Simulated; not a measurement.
Species: Ti. Configuration: [Ar] 3d2 4s2 (the NIST ground configuration). Method: Dirac Kohn-Sham, LDA (Slater exchange, Perdew-Wang correlation), spin-unpolarised, spherical densities, point nucleus; open shells are shared between the two j in proportion to 2j + 1; computed with a radial shooting solver on a logarithmic mesh with Libxc functionals.

Unscreened Slater integrals over Kohn-Sham orbitals (cm^-1). Large and small components are both included. Empty in this configuration: 4p1/2.

integral,value
"F0(3d5/2,3d5/2)",128850
"F2(3d5/2,3d5/2)",56971
"F4(3d5/2,3d5/2)",34971
"F0(3d5/2,3d3/2)",129090
"F2(3d5/2,3d3/2)",57086
"G2(3d5/2,3d3/2)",57064
"G4(3d5/2,3d3/2)",35030
"F0(3d5/2,4s1/2)",70526
"G2(3d5/2,4s1/2)",12264
"F0(3d5/2,3p3/2)",150520
"F2(3d5/2,3p3/2)",68219
"G1(3d5/2,3p3/2)",84723
"G3(3d5/2,3p3/2)",50465
"F0(3d5/2,4p1/2)",54189
"G3(3d5/2,4p1/2)",5250.8
"F0(3d3/2,3d3/2)",129330
"F2(3d3/2,3d3/2)",57201
"F0(3d3/2,4s1/2)",70568
"G2(3d3/2,4s1/2)",12189
"F0(3d3/2,3p3/2)",150860
"F2(3d3/2,3p3/2)",68418
"G1(3d3/2,3p3/2)",84971
"G3(3d3/2,3p3/2)",50618
"F0(3d3/2,4p1/2)",54209
"G1(3d3/2,4p1/2)",7166.5
"F0(4s1/2,4s1/2)",56912
"F0(4s1/2,3p3/2)",73814
"G1(4s1/2,3p3/2)",4349.2
"F0(4s1/2,4p1/2)",47589
"G1(4s1/2,4p1/2)",29108
"F0(3p3/2,3p3/2)",182080
"F2(3p3/2,3p3/2)",90902
"F0(3p3/2,4p1/2)",55743
"G2(3p3/2,4p1/2)",2112.9
"F0(4p1/2,4p1/2)",41856

Cost: the calculation behind this took 0.12 s on one thread (processor not recorded).
